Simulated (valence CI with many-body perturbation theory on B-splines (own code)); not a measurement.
**Sg25+: calculated level list**

Method: configuration interaction combined with many-body perturbation theory (CI+MBPT): three valence electrons over a frozen Dirac-Fock core [Xe] 4f14 5d10, radial functions for each j: 7 s, 7 p, 7 d, 7 f, 4 g, 2 h, with the one-electron correlation potential Σ1 (screened to all orders), the two-electron term Σ2, the three-electron term Σ3, Breit, model QED; selected single and double excitations, second order for the rest, scaled by the run's own slope (own B-spline code, finite nucleus).

No measured spectrum was set against this ion. As an estimate, terms of the open shell hold to a few per cent of their energy, and close levels can change places; configurations with another count of f electrons can be misplaced by thousands of cm⁻¹. Excitations out of the core, of the other parity, are not computed and may begin above about 138 eV (a cautious bound); beyond it only levels of the ground parity were kept, without lifetimes. The start configuration was taken from a lighter ion of the sequence.

Levels 1 to 45 of 196, with energies above the lowest level, (5f5/2 6s^2) J=5/2. "Leading %" is the weight of the configuration and term that name the level; weights of strongly mixed levels are sums over their largest components and can fall short. In the jj column 3d3/2^4 stands for four electrons in 3d with j = 3/2. Lifetimes count E1, E2, E3, M1 and M2 decay at the calculated energies, and are blank where another channel may lead or the interval is too uncertain; long ones can be off by a factor of two.

```
No.  Configuration  Term     J  E (cm⁻¹)  Leading %      g  Lifetime             Leading jj
  1         5f 6s2   2F°   5/2       0.0         98  0.854                5f5/2 6s^2 (98 %)
  2         5f2 6s    4H   7/2      4919         86  0.699    545 ms      5f5/2^2 6s (98 %)
  3         5f2 6s    4H   9/2     13258         52  0.984   69.7 ms      5f5/2^2 6s (95 %)
  4         5f2 6s    4F   3/2     18935         78  0.496    709 μs      5f5/2^2 6s (93 %)
  5         5f2 6s    4F   5/2     25335         52  1.052    487 μs      5f5/2^2 6s (92 %)
  6            5f3   4I°   9/2     35175         66  0.799    860 μs         5f5/2^3 (95 %)
  7         5f 6s2   2F°   7/2     45822         98  1.141    216 μs      5f7/2 6s^2 (98 %)
  8         5f2 6s    4H  11/2     50489         88  1.125    683 μs  5f5/2 5f7/2 6s (97 %)
  9         5f2 6s    4H   9/2     53821         43  1.061    732 μs  5f5/2 5f7/2 6s (96 %)
 10         5f2 6s    4F   7/2     55532         85  1.177    175 μs  5f5/2 5f7/2 6s (99 %)
 11            5f3   2D°   3/2     57953         40  0.774   23.8 μs         5f5/2^3 (95 %)
 12         5f2 6s    4P   1/2     59436         72  2.350    201 ms      5f5/2^2 6s (88 %)
 13         5f2 6s    2H   9/2     63088         53  1.061    262 μs  5f5/2 5f7/2 6s (97 %)
 14         5f2 6s    4F   5/2     64488         45  1.018   41.7 μs  5f5/2 5f7/2 6s (92 %)
 15         5f2 6s    2G   7/2     67319         47  0.984   46.2 μs  5f5/2 5f7/2 6s (96 %)
 16            5f3   4G°   5/2     73321         49  0.781   46.0 μs         5f5/2^3 (89 %)
 17            5f3   4I°  11/2     73334         89  0.977    354 μs   5f5/2^2 5f7/2 (98 %)
 18         5f2 6s    4H  13/2     73651         65  1.175   4.16 ms  5f5/2 5f7/2 6s (72 %)
 19         5f2 6s    4P   3/2     80382         63  1.371   19.8 μs  5f5/2 5f7/2 6s (95 %)
 20         5f2 6s    4P   5/2     80485         49  1.272    214 μs  5f5/2 5f7/2 6s (99 %)
 21         5f2 6s    2I  11/2     83477         61  0.986   1.17 ms  5f5/2 5f7/2 6s (94 %)
 22            5f3   2G°   9/2     86881         35  1.004   72.6 μs   5f5/2^2 5f7/2 (94 %)
 23         5f2 6s    2P   3/2     90383         35  1.254   10.1 μs  5f5/2 5f7/2 6s (89 %)
 24            5f3   4I°  13/2     93044         51  1.031    732 μs   5f5/2^2 5f7/2 (83 %)
 25            5f3   4F°   5/2     94195         65  0.976   19.2 μs   5f5/2^2 5f7/2 (97 %)
 26            5f3   4S°   3/2     94428         41  1.333   55.6 μs   5f5/2^2 5f7/2 (97 %)
 27            5f3   2G°   7/2     96325         51  1.002   55.4 μs   5f5/2^2 5f7/2 (98 %)
 28         5f2 6s    2P   1/2    100050         80  1.037   77.7 μs  5f5/2 5f7/2 6s (94 %)
 29         5f2 6s    4F   9/2    104600         49  1.208   27.7 μs      5f7/2^2 6s (98 %)
 30            5f3   2K°  15/2    105310         44  1.055   1.48 ms   5f5/2^2 5f7/2 (86 %)
 31            5f3   4G°   7/2    105400         60  1.067   36.0 μs   5f5/2^2 5f7/2 (92 %)
 32         5f2 6s    2I  13/2    107030         65  1.129    499 μs      5f7/2^2 6s (72 %)
 33            5f3   4D°   1/2    113510         60  0.265   20.6 μs   5f5/2^2 5f7/2 (98 %)
 34            5f3   4D°   3/2    113690         44  1.064   7.09 μs   5f5/2^2 5f7/2 (91 %)
 35            5f3   4D°   5/2    113820         40  1.130   16.7 μs   5f5/2^2 5f7/2 (94 %)
 36            5f3   2H°  11/2    114530         41  1.057   8.21 μs   5f5/2^2 5f7/2 (91 %)
 37         5f2 6s    2F   7/2    114990         61  1.067   17.0 μs      5f7/2^2 6s (97 %)
 38         5f2 6s    2H  11/2    115460         53  1.029    175 μs      5f7/2^2 6s (91 %)
 39            5f3   2H°   9/2    119790         28  1.118   9.61 μs   5f5/2^2 5f7/2 (71 %)
 40            5f3   4I°  13/2    124000         49  1.023    110 μs   5f5/2 5f7/2^2 (85 %)
 41         5f2 6s    2D   5/2    126740         50  1.335   6.67 μs      5f7/2^2 6s (99 %)
 42            5f3   2H°   9/2    134850         40  1.074   16.2 μs   5f5/2 5f7/2^2 (93 %)
 43         5f2 6s    2P   3/2    136200         59  1.137   1.67 μs      5f7/2^2 6s (90 %)
 44            5f3   4F°   7/2    137450         45  1.063   4.67 μs   5f5/2 5f7/2^2 (96 %)
 45            5f3   4I°  15/2    137560         51  1.073    453 μs   5f5/2 5f7/2^2 (72 %)
```

The ionisation energy to 5f2 3H_4 of the next ion comes out as 613.57 eV. All 196 levels together are meant to be complete up to 1115500 cm⁻¹.

Timing: the calculation behind this took 5.2 min (wall time) on one thread of Intel Xeon at 2.3 GHz. The host was shared with other jobs, which can slow a run.
